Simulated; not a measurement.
A set of 12 reactions (ligand exchange), with CCSD(T)/CBS values in kJ/mol:

```tsv
reaction	ΔE
`CO[B](C)[AlH2]` + HBr → `COB(C)Br` + `[AlH3]`	-134.2
`O[SiH2][AlH][SiH3]` + H₂S → `[SiH3][AlH][SH]` + `O[SiH3]`	-132.7
`BC[SiH2]CC` + `C=C=N` → `BC[SiH2]N=C=C` + `CC`	-73.0
`Cl[SiH2][SbH2]` + `C=N` → `C=[N][SbH2]` + `[SiH3]Cl`	54.7
`C[SiH2][SiH](F)Cl` + HCl → `C[SiH2][SiH](Cl)Cl` + H–F	32.9
`N=[CH][AlH][OH]` + `C[SeH]` → `C[Se][AlH][OH]` + `C=N`	-128.6
`[F][GeH2][SiH2][SiH3]` + `BNC` → `BN(C)[SiH2][SiH3]` + `[F][GeH3]`	-13.5
`[F][GeH2][SiH2][SiH3]` + `[CH2]1[NH][AlH]1` → `[SiH3][SiH2][N]1[CH2][AlH]1` + `[F][GeH3]`	-46.5
`CC(=S)[SiH](F)Cl` + HI → `F[SiH](Cl)I` + `CC=S`	-77.4
`[OH][Zr]([OH])([SH])[Cl]` + H₂S → `[OH][Zr]([OH])([SH])[SH]` + HCl	67.5
`[F][In]([SH])[O][SiH3]` + H₂S → `[F][In]([SH])[SH]` + `O[SiH3]`	-46.7
`[NH2][SbH][OH]` + NH₃ → `[NH2][SbH][NH2]` + H₂O	27.6
```

Gas-phase electronic energies from the program, PBE0-D4/def2-TZVP geometries. CCSD(T)/CBS adds triple-zeta CCSD(T) − MP2 to the extrapolated MP2 energy (def2 sets, frozen cores). This one scheme is used for every species. Functionals use def2-TZVPP. B3LYP here is the variant with VWN-RPA as its local correlation; programs differ in this. Elements past krypton have def2 core potentials. For Br, Ge, I, In, Sb, Se, Zr outer-core shells are correlated without core-valence functions, which leaves a few kJ/mol of doubt a bond. Scalar relativity is left out up to krypton. One conformer a species, not always the lowest.

Task: Give the mean, mean absolute and largest difference (level minus CCSD(T)/CBS, kJ/mol) for: PBE0-D4, B3LYP-D4, B2PLYP, PBE, r2SCAN, PBE0, MP2/def2-TZVPP, SCS-MP2/def2-TZVPP, CCSD(T)/def2-TZVPP, HF/def2-QZVPP, SCS-MP2/def2-QZVPP, HF/CBS(def2), MP2/CBS(def2), CCSD/CBS(def2). (Estimate.)

Result: the program gave:
```csv
level,mean,mean absolute,largest
PBE0-D4,2.9,6.1,-12.9
B3LYP-D4,1.7,4.1,5.9
B2PLYP,0.0,4.1,8.7
PBE,6.3,8.7,22.4
r2SCAN,1.7,3.6,9.5
PBE0,3.4,6.5,16.5
MP2/def2-TZVPP,-5.0,5.4,-10.8
SCS-MP2/def2-TZVPP,-3.4,5.6,-11.5
CCSD(T)/def2-TZVPP,0.7,2.7,7.9
HF/def2-QZVPP,-3.8,11.0,-22.7
SCS-MP2/def2-QZVPP,-3.8,5.3,-10.9
HF/CBS(def2),-3.8,11.2,-22.8
MP2/CBS(def2),-5.7,5.7,-12.9
CCSD/CBS(def2),0.1,1.1,2.8
```

The largest T1 diagnostic in the set is 0.017, for `[OH][Zr]([OH])([SH])[SH]` (customary mark 0.02).

CCSD(T)/CBS is a level of theory with its own doubt, and the functionals carry their triple-zeta basis error, so these figures describe this set and don't rank the functionals.

Wall times of runs on species here (2 to 16 atoms): PBE0-D4/def2-TZVPP single point (41 runs), 0.15 to 14 s each on 2 to 4 threads; B3LYP-D4/def2-TZVPP single point (41 runs), 0.25 to 17 s each on 2 to 4 threads; CCSD(T)/def2-QZVPP single point (12 runs), 0.75 s to 4.8 min each on 2 to 4 threads; PBE0-D4/def2-TZVP relaxation (41 runs), 0.6 s to 4.2 min each on 2 to 4 threads, plus one NVIDIA H100 GPU for one of the runs; CCSD(T)/def2-TZVPP single point (41 runs), 0.25 s to 21 min each on 2 to 4 threads, plus one NVIDIA H100 GPU for one of the runs; PBE0-D4/def2-TZVP vibrational analysis (32 runs), 0.8 s to 8 min each on 2 to 4 threads. They ran on various AMD EPYC, Arm Neoverse and Intel Xeon processors (where recorded). Some hosts and some GPUs were shared, and the program was a development build.
